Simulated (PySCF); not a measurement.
# Magnetisability: Cu(THT)Cl, C₄H₈ClCuS

Geometry:
```json
{"atom": "Cu1", "x (Å)": "-1.377", "y (Å)": "-0.734", "z (Å)": "-2.100"}
{"atom": "S2", "x (Å)": "-1.444", "y (Å)": "-0.728", "z (Å)": "0.105"}
{"atom": "C3", "x (Å)": "-0.960", "y (Å)": "1.028", "z (Å)": "0.447"}
{"atom": "C4", "x (Å)": "0.508", "y (Å)": "1.013", "z (Å)": "0.857"}
{"atom": "C5", "x (Å)": "1.160", "y (Å)": "-0.177", "z (Å)": "0.160"}
{"atom": "C6", "x (Å)": "0.249", "y (Å)": "-1.355", "z (Å)": "0.446"}
{"atom": "H7", "x (Å)": "-1.612", "y (Å)": "1.399", "z (Å)": "1.234"}
{"atom": "H8", "x (Å)": "-1.127", "y (Å)": "1.599", "z (Å)": "-0.462"}
{"atom": "H9", "x (Å)": "0.986", "y (Å)": "1.951", "z (Å)": "0.581"}
{"atom": "H10", "x (Å)": "0.591", "y (Å)": "0.887", "z (Å)": "1.937"}
{"atom": "H11", "x (Å)": "1.208", "y (Å)": "-0.003", "z (Å)": "-0.919"}
{"atom": "H12", "x (Å)": "2.168", "y (Å)": "-0.361", "z (Å)": "0.531"}
{"atom": "H13", "x (Å)": "0.436", "y (Å)": "-2.221", "z (Å)": "-0.182"}
{"atom": "H14", "x (Å)": "0.281", "y (Å)": "-1.645", "z (Å)": "1.497"}
{"atom": "Cl15", "x (Å)": "-1.067", "y (Å)": "-0.653", "z (Å)": "-4.131"}
```

Computed, not measured: PySCF 2.14.0, GIAO B3LYP/def2-SVP (def2-TZVP on Cu) magnetisability, rotational g tensor and spin-rotation constants, non-relativistic, gas phase. Geometry: GFN2-xTB.

(1) How diamagnetic is it, and how anisotropic?

(2) Split it along the inertial axes a, b, c into diamagnetic and paramagnetic parts about the centre of mass, with the quadrupole moment.

(3) And the rotational g tensor?

Answers

(1) Isotropic -1805 × 10⁻³⁰ J/T², or -108.7 × 10⁻⁶ cm³/mol; principal values -1868, -1809, -1738 × 10⁻³⁰ J/T², anisotropy 113 × 10⁻³⁰ J/T² (root of half the summed squared differences of the principal values). The susceptibility is in cgs units.

(2) 
| axis | χ (10⁻⁶ cm³/mol) | diamagnetic (10⁻⁶ cm³/mol) | paramagnetic (10⁻⁶ cm³/mol) | summed x² of all electrons (Å²) | quadrupole Θ (D Å) |
| --- | --- | --- | --- | --- | --- |
| a | -112.3 | -551.8 | 439.4 | 343.5 | -8.71 |
| b | -104.7 | -1702.3 | 1597.6 | 72.3 | +1.04 |
| c | -109.0 | -1764.2 | 1655.2 | 57.7 | +7.67 |

Anisotropies 2χaa − χbb − χcc = -10.9 and 2χbb − χaa − χcc = +11.9 × 10⁻⁶ cm³/mol. Θ is traceless in Buckingham's convention.

(3) 
```tsv
axis	rotational constant (GHz)	g	nuclear part	electronic part
a	2.8400	+0.0028	0.5891	-0.5863
b	0.7260	-0.0038	0.5410	-0.5448
c	0.6922	-0.0035	0.5347	-0.5383
```
Asymmetric top; isotopes 12C, 35Cl, 63Cu, 1H, 32S; no vibrational averaging.

Run time: the PySCF run behind this (15 atoms in its input) took 54 s (wall time) on one thread of Intel Xeon Platinum 8375C, with a peak memory of 1.2 GiB. The host was shared with other jobs, which can slow a run.
